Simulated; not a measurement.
Hs4+, 104 electrons, occupied as [Rn] 5f14 6d4 (the NIST ground configuration).

Calculated with a radial shooting solver on a logarithmic mesh with Libxc functionals: non-relativistic Kohn-Sham, RPBE, spin-polarised, spherical densities, point nucleus; open shells are filled with parallel spins first (spin-orbit coupling, left out, can overturn this in heavy ions); relativity is left out, which matters for an element this heavy.

Energy parts (Ry):
part                        energy
total                  -75113.0324
kinetic                 75100.4519
electron-nucleus      -177822.8879
Hartree                 28740.9996
exchange-correlation    -1131.5961

Orbitals (lengths in bohr, moments of r in powers of bohr; <r^-3> diverges for s and p1/2):
[
 {"orbital": "1s up", "occ.": "1", "eigenvalue (Ry)": "-10304.18", "<r^-3>": "-"},
 {"orbital": "1s down", "occ.": "1", "eigenvalue (Ry)": "-10304.18", "<r^-3>": "-"},
 {"orbital": "2s up", "occ.": "1", "eigenvalue (Ry)": "-1848.938", "<r^-3>": "-"},
 {"orbital": "2s down", "occ.": "1", "eigenvalue (Ry)": "-1848.925", "<r^-3>": "-"},
 {"orbital": "2p up", "occ.": "3", "eigenvalue (Ry)": "-1798.440", "<r^-3>": "46410"},
 {"orbital": "2p down", "occ.": "3", "eigenvalue (Ry)": "-1798.430", "<r^-3>": "46410"},
 {"orbital": "3s up", "occ.": "1", "eigenvalue (Ry)": "-493.7398", "<r^-3>": "-"},
 {"orbital": "3s down", "occ.": "1", "eigenvalue (Ry)": "-493.7352", "<r^-3>": "-"},
 {"orbital": "3p up", "occ.": "3", "eigenvalue (Ry)": "-468.1537", "<r^-3>": "10870"},
 {"orbital": "3p down", "occ.": "3", "eigenvalue (Ry)": "-468.1494", "<r^-3>": "10870"},
 {"orbital": "3d up", "occ.": "5", "eigenvalue (Ry)": "-420.3619", "<r^-3>": "2013"},
 {"orbital": "3d down", "occ.": "5", "eigenvalue (Ry)": "-420.3543", "<r^-3>": "2013"},
 {"orbital": "4s up", "occ.": "1", "eigenvalue (Ry)": "-138.0716", "<r^-3>": "-"},
 {"orbital": "4s down", "occ.": "1", "eigenvalue (Ry)": "-138.0647", "<r^-3>": "-"},
 {"orbital": "4p up", "occ.": "3", "eigenvalue (Ry)": "-125.5910", "<r^-3>": "3035"},
 {"orbital": "4p down", "occ.": "3", "eigenvalue (Ry)": "-125.5834", "<r^-3>": "3035"},
 {"orbital": "4d up", "occ.": "5", "eigenvalue (Ry)": "-102.1565", "<r^-3>": "527.4"},
 {"orbital": "4d down", "occ.": "5", "eigenvalue (Ry)": "-102.1469", "<r^-3>": "527.4"},
 {"orbital": "4f up", "occ.": "7", "eigenvalue (Ry)": "-69.18009", "<r^-3>": "147.6"},
 {"orbital": "4f down", "occ.": "7", "eigenvalue (Ry)": "-69.17099", "<r^-3>": "147.6"},
 {"orbital": "5s up", "occ.": "1", "eigenvalue (Ry)": "-34.56761", "<r^-3>": "-"},
 {"orbital": "5s down", "occ.": "1", "eigenvalue (Ry)": "-34.55107", "<r^-3>": "-"},
 {"orbital": "5p up", "occ.": "3", "eigenvalue (Ry)": "-29.22135", "<r^-3>": "826.7"},
 {"orbital": "5p down", "occ.": "3", "eigenvalue (Ry)": "-29.20520", "<r^-3>": "826.2"},
 {"orbital": "5d up", "occ.": "5", "eigenvalue (Ry)": "-19.56709", "<r^-3>": "126.7"},
 {"orbital": "5d down", "occ.": "5", "eigenvalue (Ry)": "-19.54979", "<r^-3>": "126.7"},
 {"orbital": "5f up", "occ.": "7", "eigenvalue (Ry)": "-7.47435", "<r^-3>": "25.03"},
 {"orbital": "5f down", "occ.": "7", "eigenvalue (Ry)": "-7.44015", "<r^-3>": "25.20"},
 {"orbital": "6s up", "occ.": "1", "eigenvalue (Ry)": "-7.72485", "<r^-3>": "-"},
 {"orbital": "6s down", "occ.": "1", "eigenvalue (Ry)": "-7.55586", "<r^-3>": "-"},
 {"orbital": "6p up", "occ.": "3", "eigenvalue (Ry)": "-6.05639", "<r^-3>": "146.8"},
 {"orbital": "6p down", "occ.": "3", "eigenvalue (Ry)": "-5.86233", "<r^-3>": "151.5"},
 {"orbital": "6d up", "occ.": "4", "eigenvalue (Ry)": "-3.46702", "<r^-3>": "15.30"},
 {"orbital": "6d down", "occ.": "0", "eigenvalue (Ry)": "-3.24655", "<r^-3>": "15.42"}
]

The highest occupied level is 6d up at -47.171 eV. For comparison, the ionisation energy in NIST's Atomic Spectra Database is 51.2 eV (semi-empirical). In exact Kohn-Sham theory the highest level is minus the ionisation energy, but local and semilocal functionals leave it too shallow, through self-interaction and a potential that decays too fast; potentials with the right tail come closer. The electron density at the nucleus is 9.142e+05 e/bohr^3. Summed over all electrons, <r^2> = 49.77 bohr^2, which gives a Langevin (diamagnetic) susceptibility term of -39.4 x 10^-6 cm^3/mol. Spin moment in Bohr magnetons: 4. The density falls to 0.001 e/bohr^3 at r = 3.37 bohr. Virial ratio -V/T = 2.00017.

Time and hardware: the run behind this took 0.34 s on one thread (processor not recorded).
